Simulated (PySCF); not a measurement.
ClCu, singlet, geometry from GFN2-xTB (such geometries of metal compounds can be far from the true shape). Base run: HF/6-31G* (PySCF).

The PySCF input:
```python
from pyscf import gto, scf

mol = gto.Mole()
mol.atom = '''
    Cu   -0.00000000   -0.00000000   -0.75781346
    Cl    0.00000000    0.00000000    1.29274060
'''
mol.basis = '6-31g*'
mol.verbose = 4
mol.build()

mf = scf.RHF(mol)
mf.kernel()
```

Each row names what was changed in the base input (with any setting that the change needs).

| change | ΔE vs base (eV) | <S^2> | SCF cycles | dipole (D) | outcome |
|---|---|---|---|---|---|
| base | 0.00 | 0.000 | 12 | 6.87 | converged |
| charge = 1; multiplicity = 2; reference = restricted open-shell | ___ | 0.750 | 15 | - | converged |
| charge = 0; multiplicity = 3 | -0.93 | 2.003 | 12 | 3.01 | converged |
| charge = 0; multiplicity = 5 | 7.02 | 6.010 | 28 | 1.22 | converged |
| charge = 0; multiplicity = 3; reference = restricted open-shell | ___ | ___ | 17 | ___ | converged |
| charge = 1; multiplicity = 4 | 12.66 | 3.766 | 24 | - | converged |
| charge = 2; multiplicity = 1 | 28.24 | 0.000 | 12 | - | converged |
| charge = 1; multiplicity = 2 | 7.08 | 0.755 | 14 | - | converged |
| charge = 0; multiplicity = 5; reference = restricted open-shell | ___ | ___ | 27 | ___ | converged |
| reference = unrestricted | 0.00 | 0.000 | 16 | 6.87 | converged |
| charge = -1; multiplicity = 2; reference = restricted open-shell | -0.24 | 0.750 | 12 | - | converged |
| charge = 1; multiplicity = 4; reference = restricted open-shell | 9.44 | 3.750 | 24 | - | converged |
| charge = -1; multiplicity = 2 | - | - | 50 | - | not converged |

Problem. What belongs in the gaps?

Solution. 
- charge = 1; multiplicity = 2; reference = restricted open-shell, ΔE vs base (eV): 7.13
- charge = 0; multiplicity = 3; reference = restricted open-shell, ΔE vs base (eV): -0.89
- charge = 0; multiplicity = 3; reference = restricted open-shell, <S^2>: 2.000
- charge = 0; multiplicity = 3; reference = restricted open-shell, dipole (D): 3.02
- charge = 0; multiplicity = 5; reference = restricted open-shell, ΔE vs base (eV): 5.42
- charge = 0; multiplicity = 5; reference = restricted open-shell, <S^2>: 6.000
- charge = 0; multiplicity = 5; reference = restricted open-shell, dipole (D): 3.88

Open shells are given as the SCF converged; they aren't shown to be the lowest states, and a large step between rows can be another state. The unrestricted quintet (7.02 eV) and cation quartet (12.66 eV) did land on higher states: they lie above their restricted open-shell counterparts (5.42 and 9.44 eV), which the lowest unrestricted solution cannot do. The triplet lying below the singlet is a failure of HF/6-31G* here; the real ground state of CuCl is the closed-shell singlet.

All states are at the same geometry, so the differences are vertical. Another spin state of an ion may lie lower. Anions depend strongly on diffuse functions, and one that lies above the neutral species isn't bound at this level. A row whose <S^2> is well above S(S+1) is a mixture of spin states.
